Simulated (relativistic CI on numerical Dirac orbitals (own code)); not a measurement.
Energy levels of Og IV

These numbers are calculated, not measured: Dirac-Coulomb-Breit CI, orbitals from a KLI potential per configuration, model QED, valence Slater integrals scaled by 0.85, P86 correlation energy added to each configuration (own radial code, finite nucleus).

Configuration list (outside the closed core [Rn] 5f14): 6d10 7s2 7p3, 6d10 7s2 7p2 7d, 6d10 7s 7p4, 6d10 7s2 7p2 8s, 6d10 7s2 7p2 7f, 6d10 7s2 7p2 8p, 6d10 7s2 7p2 6f, 6d10 7p5, 6d10 7s2 7p2 9s, 6d10 7s 7p3 7d, 6d10 7s2 7p2 8d, 6d10 7s2 7p2 9p, 6d10 7s2 7p 6f 7d, 6d10 7s2 7p2 10s, 6d10 7s2 7p2 9d, 6d10 7s2 7p2 5g, 6d10 7s2 7p2 8f, 6d10 7s 7p3 7f, 6d9 7s2 7p3 6f, 6d9 7s2 7p4, 6d10 7s2 7p 7d 7f, 6d10 7s2 7p 6f 8s, 6d10 7s2 7p 5g 6f, 6d10 7s 7p3 8s, 6d10 7s 7p2 7d 8s, 6d10 7s2 7p 7d2, 6d10 7s2 7d3, 6d10 7s2 7d2 8s, 6d10 7s2 7d2 7f, 6d10 7s2 7d2 8p, 6d10 7s2 6f 7d2, 6d10 7s2 7p 6f2, 6d10 7s2 6f2 7d, 6d10 7s2 6f2 8s, 6d10 7s2 6f2 7f, 6d10 7s2 6f2 8p, 6d10 7s2 6f3, 6d10 7s2 7p 7f2, 6d10 7s2 7d 7f2, 6d10 7s2 7f2 8s, 6d10 7s2 7f3, 6d10 7s2 7f2 8p, 6d10 7s2 6f 7f2, 6d10 7s2 7p 5g2, 6d10 7s2 5g2 7d, 6d10 7s2 5g2 8s, 6d10 7s2 5g2 7f, 6d10 7s2 5g2 8p, 6d10 7s2 5g2 6f, 6d10 7s2 7p 8s2, 6d10 7s2 7d 8s2, 6d10 7s2 7f 8s2, 6d10 7s2 8s2 8p, 6d10 7s2 6f 8s2, 6d10 7s2 7p 7d 8s, 6d10 7s2 7d 7f 8s, 6d10 7s2 7d 8s 8p, 6d10 7s2 6f 7d 8s, 6d10 7s2 7p 6f 7f, 6d10 7s2 6f 7d 7f, 6d10 7s2 6f 7f 8s, 6d10 7s2 6f 7f 8p, 6d10 7s2 7p 5g 7d, 6d10 7s2 5g 7d2, 6d10 7s2 5g 7d 8s, 6d10 7s2 5g 7d 7f, 6d10 7s2 5g 7d 8p, 6d10 7s2 5g 6f 7d, 6d10 7p3 7d2, 6d10 7p2 7d3, 6d10 7p2 7d2 8s, 6d10 7p2 7d2 7f, 6d10 7p2 7d2 8p, 6d10 7p2 6f 7d2. Double excitations out of closed p, d and f shells are left out; levels of such configurations are missing from the list, as are those of other unlisted configurations, and high levels can miss mixing partners. These lack a partner that the ground configuration has and come out too high: 6d9 7s2 7p3 6f, 6d9 7s2 7p4, 6d10 7s2 7p2 9s, 6d10 7s 7p3 7d, 6d10 7s2 7p2 8d.

The lowest level is 6d10 7s2 7p3 2P°_3/2, with 46 % of that term; Hund's rules for 6d10 7s2 7p3 give 4S° with J = 3/2, of which the calculation keeps J, while another term leads.

| No. | Configuration | Term | J | E (cm⁻¹) | % | Next component (%) | jj configuration (%) |
| --- | --- | --- | --- | --- | --- | --- | --- |
| 1 | 6d10 7s2 7p3 | 2P° | 3/2 | 0.0 | 46 | 26 4S° | 7p3/2 (99) |
| 2 | 7p2(3P) 8s | 4P | 1/2 | 87434.5 | 48 | 29 2S | 7p1/2^2 8s (99) |
| 3 | 6d10 7s2 7p3 | 4S° | 3/2 | 92719.1 | 54 | 44 2D° | 7p1/2 7p3/2^2 (98) |
| 4 | 6d10 7s2 7p3 | 2D° | 5/2 | 97961.8 | 97 | 1 6d10 7s2 7p2 6f 2D° | 7p1/2 7p3/2^2 (97) |
| 5 | 7p2(1S) 7d | 2D | 3/2 | 102557.9 | 40 | 34 4F | 7p1/2^2 7d3/2 (99) |
| 6 | 6d10 7s2 7p3 | 2P° | 1/2 | 106855.2 | 96 | 1 6d10 7s2 7p2 8p 4D° | 7p1/2 7p3/2^2 (96) |
| 7 | 7p2(1S) 7d | 2D | 5/2 | 109928.3 | 32 | 19 4D | 7p1/2^2 7d5/2 (98) |
| 8 | 7p2(1S) 8p | 2P° | 1/2 | 117427.7 | 44 | 38 4D° | 7p1/2^2 8p1/2 (97) |
| 9 | 7p2(1S) 6f | 2F° | 5/2 | 125986.6 | 37 | 32 4G° | 7p1/2^2 6f5/2 (95) |
| 10 | 7p2(1S) 6f | 2F° | 7/2 | 128541.6 | 32 | 18 4F° | 7p1/2^2 6f7/2 (97) |
| 11 | 7p2(1S) 8p | 2P° | 3/2 | 140530.2 | 33 | 21 4D° | 7p1/2^2 8p3/2 (99) |
| 12 | 7p2(3P) 9s | 4P | 1/2 | 168489.7 | 47 | 29 2S | 7p1/2^2 9s (99) |
| 13 | 7p2(1S) 8d | 2D | 3/2 | 175997.6 | 40 | 33 4F | 7p1/2^2 8d3/2 (99) |
| 14 | 7p2(1S) 8d | 2D | 5/2 | 178567.7 | 33 | 18 4D | 7p1/2^2 8d5/2 (97) |
| 15 | 7p2(1S) 9p | 2P° | 1/2 | 181881.4 | 45 | 39 4D° | 7p1/2^2 9p1/2 (100) |
| 16 | 7p2(3P) 8s | 4P | 3/2 | 183059.2 | 87 | 10 2P | 7p1/2 7p3/2 8s (98) |
| 17 | 7p2(1S) 7f | 2F° | 5/2 | 183836.1 | 39 | 30 4G° | 7p1/2^2 7f5/2 (97) |
| 18 | 7p2(1S) 7f | 2F° | 7/2 | 184830.8 | 34 | 17 2G° | 7p1/2^2 7f7/2 (97) |
| 19 | 7p2(3P) 8s | 2P | 1/2 | 186205.2 | 61 | 30 4P | 7p1/2 7p3/2 8s (92) |
| 20 | 7p2(1D) 8s | 2D | 5/2 | 187674.2 | 62 | 36 4P | 7p1/2 7p3/2 8s (98) |
| 21 | 7p2(1D) 8s | 2D | 3/2 | 189740.1 | 56 | 30 2P | 7p1/2 7p3/2 8s (87) |
| 22 | 7p2(1S) 9p | 2P° | 3/2 | 192012.4 | 33 | 20 4D° | 7p1/2^2 9p3/2 (99) |
| 23 | 7s 7p4(3P) | 4P | 5/2 | 196995.4 | 33 | 25 6d10 7s2 7p2 7d 4P | 7s 7p3/2^2 (44) |
| 24 | 7p2(3P) 7d | 2P | 3/2 | 197600.3 | 41 | 32 4F | 7p1/2 7p3/2 7d3/2 (79) |
| 25 | 7p2(1D) 7d | 2F | 5/2 | 199170.5 | 52 | 43 4F | 7p1/2 7p3/2 7d3/2 (94) |
| 26 | 7p2(3P) 7d | 4D | 1/2 | 200551.1 | 79 | 14 2P | 7p1/2 7p3/2 7d3/2 (97) |
| 27 | 7p2(1S) 5g | 2G | 7/2 | 200930.0 | 31 | 23 4H | 7p1/2^2 5g7/2 (79) |
| 28 | 7p2(1S) 5g | 2G | 9/2 | 201387.5 | 35 | 18 4F | 7p1/2^2 5g9/2 (97) |
| 29 | 7p2(3P) 7d | 4F | 7/2 | 202479.2 | 49 | 34 4D | 7p1/2 7p3/2 7d5/2 (90) |
| 30 | 6d10 7s2 7p3 | 2P° | 3/2 | 202534.4 | 49 | 25 2D° | 7p3/2^3 (92) |

Energies count from the lowest computed level; ° marks odd parity. Percentages are summed over parent terms; the parents shown are those of the largest component, closed shells are left out there. Filled j subshells are mostly left out of the jj labels.

The mean weight of the leading LS term, summed over parents, in these 30 levels is 49 %, and that of the leading jj configuration (from the same eigenvectors) 94 %, so jj coupling describes them better and the LS labels are nominal.

For a near-neutral ion this model can misplace configurations by up to about 10,000 cm⁻¹ (more where the count of f electrons changes) and terms by 10 to 25 % of their spread. Rates follow the energies as ν³ (E1, M1) or ν⁵ (E2), so they and the lifetimes can be off by large factors. The fine structure of a lone outer electron comes out too small, for d and f at times inverted, and misplaced configurations move strength between like terms.

LS names give the leading component of a level, which can be under half, so a name can repeat, a term be missing and a line seem to break the LS rules.

Cost: the calculation behind this needed 18 s of wall time on one thread of Arm Neoverse V2. The host was shared with other jobs, which can slow a run.
